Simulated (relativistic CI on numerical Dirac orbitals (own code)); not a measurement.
**Crystal-field levels of Bk5+, 5f6**

Calculated by Dirac-Coulomb-Breit CI, KLI orbitals optimised for each configuration, model QED (radiative potential, 1s self-energy scaled to tabulated hydrogen-like ionisation energies), valence Slater integrals scaled by 0.8, one configuration in a parametric crystal field (own radial code).

Field parameters in Wybourne normalisation; cubic f-shell fields have B⁴₄ = √(5/14) B⁴₀ and B⁶₄ = −√(7/2) B⁶₀. The field is a parameter set, without covalency.

S and J are read from ⟨S²⟩ = S(S + 1) and ⟨J²⟩ = J(J + 1) of each level; they are not fictitious spins.

Oh, B40 = -13500, B60 = 2530 cm⁻¹, the lowest 16 levels:

```tsv
E (cm⁻¹)	Degeneracy	Irrep	S	J
0.0	1	A1	2.23	0.71
4677	3	T1	2.59	1.67
7421	3	T2	2.76	2.76
10987	2	E	2.72	2.08
12071	3	T1	2.76	3.55
12468	1	A1	2.73	4.19
13171	3	T2	2.74	3.17
13863	1	A2	2.75	3.15
15453	3	T1	2.77	3.98
16313	2	E	2.76	4.10
16388	3	T2	2.61	5.03
17217	3	T2	2.73	4.13
17225	3	T1	2.64	4.92
17348	1	A1	2.31	2.82
18588	2	E	2.46	5.46
18767	3	T1	2.60	5.24
```

D4h, B20 = 10150, B40 = 2650, B44 = 680, B60 = -2160, B64 = 40 cm⁻¹, the lowest 10 levels:

```tsv
E (cm⁻¹)	Degeneracy	Irrep	S	J
0.0	1	A1	2.25	0.21
4147	2	E	2.61	1.12
6522	1	A2	2.55	1.19
7913	1	B1	2.76	2.13
7984	1	B2	2.76	2.15
9710	2	E	2.75	2.26
10071	1	A1	2.70	2.08
11296	2	E	2.79	3.25
12113	1	B1	2.80	3.33
12227	1	B2	2.80	3.36
```

The next free-ion level lies 4953 cm⁻¹ above the lowest; the ground level cannot split, and the field only mixes in higher J.

Levels of this model without a field, named by their leading LS term (the scale mimics covalency, so terms lie below those of the real free ion): 5D_0 0, 7F_1 4953, 7F_2 9202, 7F_3 12576, 7F_4 15292, 7F_5 17325, 7F_0 17329, 7F_6 17929 cm⁻¹.
